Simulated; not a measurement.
Reaction (ligand exchange at a B–C bond): `CBC(Cl)Br` + `O[SiH2]F` → `CBO[SiH2]F` + `ClCBr`

Isolated molecules relaxed with PBE0-D4/def2-TZVP; ΔE leaves out vibrations. CBS: MP2 limit from def2 TZ/QZ plus the TZ coupled-cluster correction, frozen cores. DFT in def2-TZVPP. For Br outer-core shells are correlated without core-valence functions, which leaves a few kJ/mol of doubt a bond. Scalar relativity is left out up to krypton. One conformer a species, not always the lowest. Close contacts that the SMILES don't draw, and that count in the energies: Br···B 2.46 Å in `CBC(Cl)Br`.

```
             level  ΔE (kcal/mol)
           PBE0-D4          -25.4
            B2PLYP          -28.4
     HF/def2-QZVPP          -35.2
SCS-MP2/def2-QZVPP          -27.5
```

**Question.** What does CCSD(T)/CBS give? (Estimate.)

**Answer.** The program gave: -26.4 kcal/mol. The listed levels differ from it by 1.0, -2.0, -8.8, -1.1 kcal/mol.

Largest T1 diagnostic among the species: 0.012.

In def2-TZVPP, CCSD(T) changes the Hartree–Fock value by +8.2 kcal/mol (the triples alone add +1.4 kcal/mol) and MP2 changes it by +9.4 kcal/mol. The D4 term adds +1.9 kcal/mol with B3LYP and +1.0 kcal/mol with PBE0; it sums over pairs of atoms, weighted by their polarisabilities, and B3LYP, whose exchange is more repulsive, gets the larger term.

B3LYP here is the variant with VWN-RPA as its local correlation; programs differ in this.

CCSD(T)/CBS has its own doubt, a few kJ/mol and more with outer-core shells, so smaller differences from it don't rank the levels.

Wall times of runs on species here (5 to 11 atoms): PBE0-D4/def2-TZVPP single point (4 runs), 1.1 to 4.3 s each; MP2/def2-QZVPP single point (4 runs), 4.7 to 30 s each; PBE0-D4/def2-TZVP vibrational analysis (2 runs), 15 to 38 s each; PBE0-D4/def2-TZVP relaxation (4 runs), 7 to 50 s each; CCSD(T)/def2-TZVPP single point (4 runs), 4.9 s to 4.5 min each. They ran on 2 to 4 threads of Arm Neoverse V1 or Arm Neoverse V2 (where recorded). Some hosts were shared, and the program was a development build.
